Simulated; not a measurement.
Results of a calculation; reference values are marked as such.
The seaborgium ion Sg+ inside a hard spherical wall (all orbitals vanish at R), configuration held at [Rn] 5f14 6d3 7s2 and not refilled when levels cross. Level of theory: scalar-relativistic Kohn-Sham, PBEsol, spin-polarised, spherical densities, finite nucleus; open shells are filled with parallel spins first (spin-orbit coupling, left out, can overturn this in heavy ions); Fermi nuclear charge, rms radius 5.97 fm (estimated from 0.836 A^(1/3) + 0.57 fm) (a radial shooting solver on a logarithmic mesh with Libxc functionals). Eigenvalues in eV for spin up, with the zero of energy where the potential of the charges vanishes at infinity; a dash marks a level that is unbound or too diffuse for the functional's potential to be trusted. A positive occupied level is held by the wall or, in an anion where self-interaction has pushed it up, behind a barrier. The pressure on the wall is -dE/dV.

\begin{tabular}{lrrrrrrrrr}
R (bohr) & E (hartree) & kinetic (hartree) & e(6p) & e(5f) & e(7s) & e(6d) & e(7p, empty) & e(7d, empty) & pressure (GPa) \\ \hline
free & -40445.0644 & 51229.951 & -49.961 & -38.956 & -14.857 & -12.617 & -7.135 & - & 0 \\
20 & -40445.0644 & 51229.951 & -49.961 & -38.956 & -14.857 & -12.617 & -7.135 & - & < 0.0001 \\
12 & -40445.0644 & 51229.951 & -49.961 & -38.956 & -14.856 & -12.617 & -7.134 & -1.924 & < 0.0001 \\
8 & -40445.0637 & 51229.960 & -49.926 & -38.920 & -14.828 & -12.586 & -6.973 & -0.170 & 0.0414 \\
6 & -40445.0461 & 51230.127 & -49.442 & -38.411 & -14.384 & -12.152 & -5.710 & 4.513 & 1.90 \\
5 & -40444.9751 & 51230.632 & -48.296 & -37.176 & -13.107 & -11.064 & -2.941 & 11.231 & 13.1 \\
4 & -40444.6329 & 51232.536 & -45.222 & -33.744 & -8.454 & -7.720 & 5.730 & 27.552 & 101 \\
3.5 & -40444.0872 & 51235.223 & -42.127 & -30.187 & -2.259 & -3.809 & 16.244 & 44.465 & 313 \\
3 & -40442.7150 & 51241.635 & -36.560 & -23.800 & 11.183 & 3.966 & 37.280 & 74.861 & 1120 \\
2.5 & -40438.7789 & 51259.151 & -24.599 & -10.927 & 43.434 & 21.409 & 83.089 & 134.99 & 4960 \\
2 & -40425.2837 & 51314.714 & 7.660 & 18.628 & 130.97 & 67.577 & 195.63 & 270.98 & 28900 \\
\end{tabular}

Run times: 11 timed runs behind this took 0.26 to 0.29 s of wall time each (median 0.27 s), on one thread (processor not recorded).
